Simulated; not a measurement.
Bonds to the group Y in Y-Sn(N(CH3)2)3. Gas-phase values, no solvent. Each species was relaxed from one start; no search for lower structures was made at this level. In the def2 sets, heavy atoms carry core potentials. Strings in code marks are SMILES.

These are the program with CAM-B3LYP-D3(BJ)/def2-SVP // PBE0-D3(BJ)/def2-SVP values and carry that method's errors. All candidates: neutral, multiplicity 1.

- HOMO–LUMO gap = 8.26 eV
- LUMO = 1.05 eV
- HOMO = -7.22 eV

**Question.** Say which member has these values.
A) `C[N](C)[Sn]([N](C)C)([N](C)C)[C](F)(F)F`
B) `C[CH2][Sn]([N](C)C)([N](C)C)[N](C)C`
C) `C[N](C)[Sn]([N](C)C)([N](C)C)[C](C)(C)C`
D) `C[CH](C)[Sn]([N](C)C)([N](C)C)[N](C)C`

**Answer.** A, `C[N](C)[Sn]([N](C)C)([N](C)C)[C](F)(F)F`. The others give `C[CH2][Sn]([N](C)C)([N](C)C)[N](C)C`: 8.50 eV, 1.58 eV, -6.92 eV; `C[N](C)[Sn]([N](C)C)([N](C)C)[C](C)(C)C`: 8.38 eV, 1.50 eV, -6.88 eV; `C[CH](C)[Sn]([N](C)C)([N](C)C)[N](C)C`: 8.34 eV, 1.55 eV, -6.80 eV
